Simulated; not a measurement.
C2H8SSi2 (`C[SiH]([SiH3])C=S`) at its PBE0-D4/def2-TZVP geometry, where that method's forces vanish. The species carries charge 0 and has multiplicity 1.

```json
{"atom": "C1", "x (Å)": "-0.930", "y (Å)": "-0.658", "z (Å)": "-1.451"}
{"atom": "Si2", "x (Å)": "0.487", "y (Å)": "-0.115", "z (Å)": "-0.369"}
{"atom": "Si3", "x (Å)": "0.147", "y (Å)": "-0.637", "z (Å)": "1.895"}
{"atom": "C4", "x (Å)": "0.718", "y (Å)": "1.751", "z (Å)": "-0.426"}
{"atom": "S5", "x (Å)": "-0.398", "y (Å)": "2.779", "z (Å)": "-0.976"}
{"atom": "H6", "x (Å)": "-1.066", "y (Å)": "-1.741", "z (Å)": "-1.393"}
{"atom": "H7", "x (Å)": "-1.856", "y (Å)": "-0.171", "z (Å)": "-1.140"}
{"atom": "H8", "x (Å)": "-0.741", "y (Å)": "-0.386", "z (Å)": "-2.492"}
{"atom": "H9", "x (Å)": "1.778", "y (Å)": "-0.734", "z (Å)": "-0.795"}
{"atom": "H10", "x (Å)": "-1.126", "y (Å)": "-0.028", "z (Å)": "2.364"}
{"atom": "H11", "x (Å)": "0.071", "y (Å)": "-2.111", "z (Å)": "2.087"}
{"atom": "H12", "x (Å)": "1.265", "y (Å)": "-0.107", "z (Å)": "2.722"}
{"atom": "H13", "x (Å)": "1.651", "y (Å)": "2.160", "z (Å)": "-0.027"}
```

Task: For each bond, give half the difference of the two atoms' forces along it (eV/Å; positive pushes the atoms apart) under PBE-D4, r2SCAN-D4, B3LYP-D4, ωB97M-V in def2-TZVPP. (Best estimate.)

Result: The calculation gave: 
```json
{"bond": "C1–Si2", "length (Å)": "1.865", "PBE-D4": "0.02", "r2SCAN-D4": "0.01", "B3LYP-D4": "0.12", "ωB97M-V": "0.05"}
{"bond": "C1–H6", "length (Å)": "1.092", "PBE-D4": "0.09", "r2SCAN-D4": "-0.02", "B3LYP-D4": "-0.04", "ωB97M-V": "-0.03"}
{"bond": "C1–H7", "length (Å)": "1.091", "PBE-D4": "0.11", "r2SCAN-D4": "-0.01", "B3LYP-D4": "-0.05", "ωB97M-V": "-0.04"}
{"bond": "C1–H8", "length (Å)": "1.092", "PBE-D4": "0.12", "r2SCAN-D4": "0.00", "B3LYP-D4": "-0.05", "ωB97M-V": "-0.05"}
{"bond": "Si2–Si3", "length (Å)": "2.348", "PBE-D4": "-0.05", "r2SCAN-D4": "0.05", "B3LYP-D4": "0.07", "ωB97M-V": "-0.02"}
{"bond": "Si2–C4", "length (Å)": "1.881", "PBE-D4": "-0.18", "r2SCAN-D4": "-0.11", "B3LYP-D4": "-0.02", "ωB97M-V": "0.14"}
{"bond": "Si2–H9", "length (Å)": "1.493", "PBE-D4": "0.08", "r2SCAN-D4": "-0.01", "B3LYP-D4": "-0.13", "ωB97M-V": "-0.14"}
{"bond": "Si3–H10", "length (Å)": "1.488", "PBE-D4": "0.09", "r2SCAN-D4": "-0.02", "B3LYP-D4": "-0.07", "ωB97M-V": "-0.09"}
{"bond": "Si3–H11", "length (Å)": "1.489", "PBE-D4": "0.09", "r2SCAN-D4": "-0.02", "B3LYP-D4": "-0.07", "ωB97M-V": "-0.10"}
{"bond": "Si3–H12", "length (Å)": "1.488", "PBE-D4": "0.08", "r2SCAN-D4": "-0.03", "B3LYP-D4": "-0.06", "ωB97M-V": "-0.08"}
{"bond": "C4–S5", "length (Å)": "1.614", "PBE-D4": "0.54", "r2SCAN-D4": "0.32", "B3LYP-D4": "0.26", "ωB97M-V": "-0.11"}
{"bond": "C4–H13", "length (Å)": "1.095", "PBE-D4": "0.06", "r2SCAN-D4": "-0.04", "B3LYP-D4": "-0.13", "ωB97M-V": "-0.08"}
```

B3LYP here is the variant with VWN-RPA as its local correlation; programs differ in this.

Program: an electronic-structure code.

Wall-clock times of runs on this molecule (13 atoms): PBE-D4/def2-TZVPP single point, 3 s; PBE0-D4/def2-TZVPP single point, 3.9 s; r2SCAN-D4/def2-TZVPP single point, 5.5 s; B3LYP-D4/def2-TZVPP single point, 6 s; wB97M-V/def2-TZVPP single point, 15 s; PBE0-D4/def2-TZVP relaxation, 46 s. They ran on 4 threads of Arm Neoverse V2. The hosts were shared, so the times are rough. The program was a development build.
